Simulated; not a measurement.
A set of 12 reactions (substitution), with CCSD(T)/CBS values in kJ/mol:

```tsv
reaction	ΔE
`C[SiH2][N](C)[AlH2]` + `O[Si]O` → `CO[Si]O` + `C[SiH2][NH][AlH2]`	10.4
`Cl[C@@H]1[SiH2][C@H]1Cl` + H–F → `F[C@H]1[SiH2][C@@H]1Cl` + HCl	40.1
`CN1C[SiH2]1` + `[OH][Al]([F])[O][SiH3]` → `C[O][Al]([F])[O][SiH3]` + `C1N[SiH2]1`	35.6
`Cc1ccccn1` + `O[SiH2][GeH3]` → `CO[SiH2][GeH3]` + `c1ccncc1`	72.2
`N=[C](O)[AlH][SH]` + H–F → `N=C(O)F` + `[AlH2][SH]`	39.6
`BCI` + `OBS` → `BCSBO` + HI	13.1
`F[CH2][Zn][F]` + H₂Se → `[F][Zn][CH2][SeH]` + H–F	-74.9
`BNCC` + `C[O][GeH]([NH2])[Cl]` → `C[NH][GeH]([Cl])[O]C` + `BNC`	45.5
`CC(C)(F)C=O` + NH₃ → `CC(N)(F)C=O` + CH₄	10.9
`BrC1O[SiH2]1` + H₂S → `SC1O[SiH2]1` + HBr	-11.4
`[CH3][SnH2][GaH2]` + `N[SiH](N)O` → `CO[SiH](N)N` + `[GaH2][SnH3]`	85.7
`[CH3][AlH][O]C[SiH3]` + `C[O][Sn]([OH])([F])[F]` → `C[O][Sn]([F])([F])[O]C` + `[AlH2][O]C[SiH3]`	108.4
```

Calculated with an electronic-structure code (gas phase, PBE0-D4/def2-TZVP geometries, no zero-point term in ΔE). CCSD(T)/CBS adds triple-zeta CCSD(T) − MP2 to the extrapolated MP2 energy (def2 sets, frozen cores). This one scheme is used for every species. Functionals use def2-TZVPP. B3LYP here is the variant with VWN-RPA as its local correlation; programs differ in this. def2 core potentials past Kr. For Br, Ga, Ge, I, Se, Sn outer-core shells are correlated without core-valence functions, which leaves a few kJ/mol of doubt a bond. Scalar relativity is left out up to krypton. One conformer a species, not always the lowest. Close contacts that the SMILES don't draw, and that count in the energies: I···B 2.50 Å in `BCI`; S···B 2.14 Å in `BCSBO`.

Q: Give the mean, mean absolute and largest difference (level minus CCSD(T)/CBS, kJ/mol) for: PBE0-D4, B3LYP-D4, ωB97X-V, ωB97M-V, B2PLYP, PBE, PBE0, HF/def2-TZVPP, MP2/def2-TZVPP, SCS-MP2/def2-TZVPP, CCSD(T)/def2-TZVPP, HF/def2-QZVPP, SCS-MP2/def2-QZVPP, HF/CBS(def2). (Best estimate.)

A: Computed: 
```csv
level,mean,mean absolute,largest
PBE0-D4,-4.1,6.1,-19.2
B3LYP-D4,-4.9,8.7,21.0
ωB97X-V,-6.1,9.4,-24.7
ωB97M-V,-4.1,7.0,-18.9
B2PLYP,-3.5,6.3,-15.1
PBE,-4.2,8.2,22.3
PBE0,-4.4,7.2,-23.9
HF/def2-TZVPP,-9.3,16.2,-44.4
MP2/def2-TZVPP,1.0,4.0,-11.7
SCS-MP2/def2-TZVPP,-1.8,2.3,-8.5
CCSD(T)/def2-TZVPP,-2.5,3.3,-8.1
HF/def2-QZVPP,-9.3,16.2,-43.7
SCS-MP2/def2-QZVPP,-0.4,1.5,-3.5
HF/CBS(def2),-9.3,16.2,-43.6
```

The largest T1 diagnostic in the set is 0.016, for `F[CH2][Zn][F]` (customary mark 0.02).

CCSD(T)/CBS is a level of theory with its own doubt, and the functionals carry their triple-zeta basis error, so these figures describe this set and don't rank the functionals.

Wall times of runs on species here (2 to 15 atoms): PBE0-D4/def2-TZVPP single point (46 runs), 0.15 to 15 s each on 2 to 4 threads, plus one NVIDIA H100 GPU for 5 of the runs; wB97X-V/def2-TZVPP single point (46 runs), 0.4 to 15 s each on 2 to 4 threads, plus one NVIDIA H100 GPU for 5 of the runs; MP2/def2-QZVPP single point (34 runs), 3.4 to 44 s each on 2 to 4 threads, plus one NVIDIA H100 GPU for 7 of the runs; PBE0-D4/def2-TZVP vibrational analysis (35 runs), 1.2 s to 4.3 min each on 2 to 4 threads, plus one NVIDIA H100 GPU for 3 of the runs. They ran on various AMD EPYC, Arm Neoverse and Intel Xeon processors (where recorded). Some hosts and some GPUs were shared, so the times are rough. The program was a development build.
